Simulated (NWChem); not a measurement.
```
                    SMILES           formula  geometry optimised at
-  -----------------------  ----------------  ---------------------
A             F/C(Br)=C\Cl          C2HBrClF    PBE-D3(BJ)/def2-SVP
B            C[O][Sn][NH2]  CH5NOSn, singlet    PBE-D3(BJ)/def2-SVP
C   [NH]=[W]([F])([F])=[S]            WNHSF2          PBE0/def2-SVP
D  [O]=[W](=[O])([SH])[Cl]           WHSO2Cl          PBE0/def2-SVP
```

Question: Rank by dipole moment, lowest first, as NWChem gives it at LDA (Slater exchange, VWN5)/def2-SVP; def2 core potentials past Kr. Flexible species stand in one conformer each, which need not be the lowest.

Answer: A (1.14 D), C (1.78 D), B (2.29 D), D (2.65 D)
